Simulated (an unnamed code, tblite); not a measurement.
Removing and adding an electron: C₂₄H₃₄N. Charge 0, multiplicity 2. Geometry: r2SCAN-D4/def2-SVP. The unnamed code, gas phase; energy differences of separate SCF runs; the oxidised species was run as a singlet alone; the reduced species was run as a singlet alone.

Cartesian coordinates in Å:
```
C 0.206 1.399 0.885
C 3.457 -0.132 1.759
C -1.393 2.066 -1.043
C 2.067 0.251 -0.291
C -2.358 1.025 0.816
C 1.054 -0.826 1.598
C -3.927 2.028 -0.908
C -2.704 0.578 -2.558
C -3.669 -0.464 -0.697
C 1.498 -1.728 -1.840
C 0.410 -2.892 0.198
C 2.797 -2.067 0.303
C -0.086 2.346 -0.295
C -1.109 1.247 1.675
C -2.614 2.222 -0.118
C 3.206 0.821 0.579
C 2.149 -0.300 2.550
N 0.812 0.108 0.477
C 3.893 -1.500 1.213
C -1.589 0.600 -1.494
C 2.512 -1.110 -0.867
C -2.243 -0.107 -0.232
C 1.475 -2.214 1.073
C -3.952 0.685 -1.673
C 0.299 -2.294 -1.162
H 0.908 1.943 1.554
H 4.246 0.277 2.415
H -1.447 2.752 -1.908
H 1.879 0.918 -1.146
H -3.213 0.846 1.493
H 0.111 -0.961 2.149
H -4.052 2.863 -1.621
H -4.784 2.074 -0.212
H -2.605 1.396 -3.291
H -2.715 -0.373 -3.118
H -4.384 -0.525 0.140
H -3.695 -1.431 -1.230
H 1.201 -0.982 -2.602
H 2.032 -2.522 -2.412
H -0.569 -2.879 0.713
H 0.681 -3.971 0.127
H 3.109 -3.053 -0.093
H -0.150 3.366 0.124
H 0.756 2.378 -1.004
H -1.251 2.188 2.236
H -1.031 0.463 2.443
H -2.627 3.190 0.417
H 2.949 1.830 0.944
H 4.121 0.930 -0.029
H 1.844 0.659 3.001
H 2.291 -1.010 3.383
H 4.837 -1.400 0.648
H 4.087 -2.198 2.047
H -0.653 0.120 -1.812
H 3.453 -0.923 -1.418
H -1.658 -0.966 0.125
H 1.645 -2.847 1.964
H -4.900 0.572 -2.228
H -0.612 -2.465 -1.746
```

The xTB rows come from tblite. Single mean-field runs in def2-TZVP are fitted with def2-universal-jkfit.

Estimate orbital energies and vertical ionisation energies and electron affinities at: GFN1-xTB; GFN2-xTB; PBE-D4/def2-TZVP; r2SCAN-D4/def2-TZVP; PBE0-D4/def2-TZVP.


```json
{"level": "GFN1-xTB", "−HOMO (eV)": "–", "vertical IE (eV)": "11.55", "−LUMO (eV)": "–", "vertical EA (eV)": "5.50", "HOMO–LUMO gap (eV)": "–", "IE − EA (eV)": "6.06", "remarks": "–"}
{"level": "GFN2-xTB", "−HOMO (eV)": "–", "vertical IE (eV)": "10.43", "−LUMO (eV)": "–", "vertical EA (eV)": "3.90", "HOMO–LUMO gap (eV)": "–", "IE − EA (eV)": "6.53", "remarks": "–"}
{"level": "PBE-D4/def2-TZVP", "−HOMO (eV)": "3.41", "vertical IE (eV)": "5.86", "−LUMO (eV)": "1.65", "vertical EA (eV)": "-0.45", "HOMO–LUMO gap (eV)": "1.76", "IE − EA (eV)": "6.32", "remarks": "HOMO above zero (-1 singlet)"}
{"level": "r2SCAN-D4/def2-TZVP", "−HOMO (eV)": "3.80", "vertical IE (eV)": "6.10", "−LUMO (eV)": "1.02", "vertical EA (eV)": "-0.83", "HOMO–LUMO gap (eV)": "2.77", "IE − EA (eV)": "6.93", "remarks": "HOMO above zero (-1 singlet)"}
{"level": "PBE0-D4/def2-TZVP", "−HOMO (eV)": "4.72", "vertical IE (eV)": "6.29", "−LUMO (eV)": "0.44", "vertical EA (eV)": "-0.75", "HOMO–LUMO gap (eV)": "4.27", "IE − EA (eV)": "7.05", "remarks": "HOMO above zero (-1 singlet)"}
```

   A HOMO above zero means that the electron is unbound at that level or that self-interaction error raises the level; the energy of removing that electron tells which. HOMO and LUMO are the levels of the spin that leaves or enters (xTB has no such levels and no spin-polarisation term). Other spin states of the ions may lie lower, which would lower the ionisation energy or raise the affinity. Raw xTB energy differences between charge states are shifted by several eV; the methods need an empirical correction for them. Sets without diffuse functions give affinities that are too small. A negative affinity means that the extra electron isn't bound; its size then hangs on the basis.

Wall-clock times with 59 atoms in the input: PBE-D4/def2-TZVP single point in the unnamed code (3 runs), 4.7 to 7.5 s each on one NVIDIA H100 GPU, with 4 threads; r2SCAN-D4/def2-TZVP single point in the unnamed code (3 runs), 6.5 to 11 s each on one NVIDIA H100 GPU, with 4 threads; PBE0-D4/def2-TZVP single point in the unnamed code (3 runs), 6.5 to 9.5 s each on one NVIDIA H100 GPU, with 4 threads. They ran on 4 threads of AMD EPYC 7R13, plus one NVIDIA H100 GPU. The times give a sense of scale, and aren't a controlled comparison. The hosts and some GPUs were shared with other jobs. The unnamed code was a development build.
